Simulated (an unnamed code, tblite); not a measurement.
Cost and result up the ladder for cis-[Co(py)2(ox)2]2- (C14H10CoN2O8²⁻) (35 atoms). Total charge -2; quartet. Geometry: PBE-D4/def2-SVP.

Cartesian coordinates in Å:
```
Co 0.894 -0.824 0.142
N -0.985 -0.424 1.055
C -2.114 -0.870 0.458
C -3.377 -0.744 1.047
C -3.488 -0.134 2.312
C -2.308 0.320 2.931
C -1.081 0.157 2.274
H -1.953 -1.352 -0.523
H -4.264 -1.127 0.518
H -4.468 -0.022 2.805
H -2.333 0.798 3.924
H -0.109 0.485 2.687
N 0.531 0.844 -1.128
C 0.795 2.089 -0.668
C 0.684 3.227 -1.476
C 0.289 3.082 -2.820
C 0.026 1.782 -3.292
C 0.158 0.694 -2.421
H 1.114 2.129 0.388
H 0.912 4.218 -1.052
H 0.195 3.958 -3.483
H -0.280 1.607 -4.337
H -0.029 -0.358 -2.708
O 0.823 -2.663 1.006
C 0.449 -3.663 0.269
O 0.390 -4.849 0.615
C 0.025 -3.248 -1.201
O -0.308 -4.099 -2.033
O 0.042 -1.957 -1.400
O 1.691 0.362 1.675
C 2.992 0.468 1.681
O 3.667 1.007 2.565
C 3.677 -0.143 0.388
O 4.900 -0.030 0.226
O 2.844 -0.719 -0.422
```

The unnamed code on 2 threads of AMD EPYC 7R13 on a shared host and a share (18 GiB) of an NVIDIA H100 80GB HBM3; xTB runs through tblite. Times are rough, summed over both states, and most runs start from the orbitals of an earlier one. PBE0-D4/def2-TZVP serves as the yardstick here, not as an exact answer. Differences are given only for rows in sets of like size (and for xTB, whose basis is part of the method), since another set adds its own error. The other state is a doublet at its own geometry.

The 6-31G sets use Cartesian d functions. The xTB rows come from tblite. B3LYP takes the VWN-RPA correlation. Correlated methods freeze 29 core orbitals; core or outer-core shells of Co are correlated, in sets that lack core-valence functions. The rows differ in basis, and correlated rows in double-zeta sets carry the largest basis error. Single mean-field runs in def2-TZVP are fitted with def2-universal-jkfit. A multiply charged anion in the gas phase is held together partly by the finite basis. HOMO above LUMO, or a gap near zero within one spin, warns that the state may not be the lowest or that an electron is smeared out. The name describes the quartet; other states may take another shape.

Run but left out: HF/6-31G, HF/def2-SVP, HF/def2-TZVP, MP2/def2-SVP (quartet: ⟨S²⟩ 4.86 to 5.01, where a pure state has 3.75).

Correlated methods converge slowly with the basis, most of all in double-zeta sets.

xTB has no spin-polarisation term.

```json
{"level": "GFN2-xTB", "functions": "115"}
{"level": "GFN1-xTB", "functions": "125"}
{"level": "LDA (SPW92)/def2-TZVP", "functions": "849", "wall time": "26 s"}
{"level": "B3LYP-D4/6-31G", "functions": "265", "wall time": "28 s"}
{"level": "RPA@PBE/def2-SVP", "functions": "417", "wall time": "30 s"}
{"level": "PBE-D4/def2-TZVP (with forces)", "functions": "849", "wall time": "35 s"}
{"level": "B97M-V/def2-TZVP", "functions": "849", "wall time": "42 s"}
{"level": "PBE0-D4/def2-TZVP", "functions": "849", "wall time": "46 s"}
{"level": "r2SCAN-D4/def2-TZVP (with forces)", "functions": "849", "wall time": "53 s"}
```

Q: Estimate what each level gives for the doublet − quartet (eV).

A: 
| level | doublet − quartet (eV) | difference from PBE0-D4/def2-TZVP (eV) | remarks |
| --- | --- | --- | --- |
| GFN2-xTB | -1.57 | -2.39 | – |
| GFN1-xTB | -1.45 | -2.27 | – |
| LDA (SPW92)/def2-TZVP | -1.17 | -1.99 | HOMO above zero (doublet), HOMO above zero (quartet), gap within one spin near zero (quartet), spin-contaminated (⟨S²⟩ 3.95) (quartet) |
| B3LYP-D4/6-31G | 0.42 | – | HOMO above zero (doublet), HOMO above zero (quartet) |
| RPA@PBE/def2-SVP | 0.02 | – | spin-contaminated (⟨S²⟩ 3.97) (quartet) |
| PBE-D4/def2-TZVP (with forces) | -0.55 | -1.37 | HOMO above zero (doublet), HOMO above zero (quartet), spin-contaminated (⟨S²⟩ 3.92) (quartet) |
| B97M-V/def2-TZVP | -0.17 | -0.99 | HOMO above zero (doublet), HOMO above zero (quartet), gap within one spin near zero (doublet) |
| PBE0-D4/def2-TZVP | 0.82 | 0.00 | HOMO above zero (doublet), HOMO above zero (quartet) |
| r2SCAN-D4/def2-TZVP (with forces) | -0.18 | -1.00 | HOMO above zero (doublet), HOMO above zero (quartet), spin-contaminated (⟨S²⟩ 3.88) (quartet) |
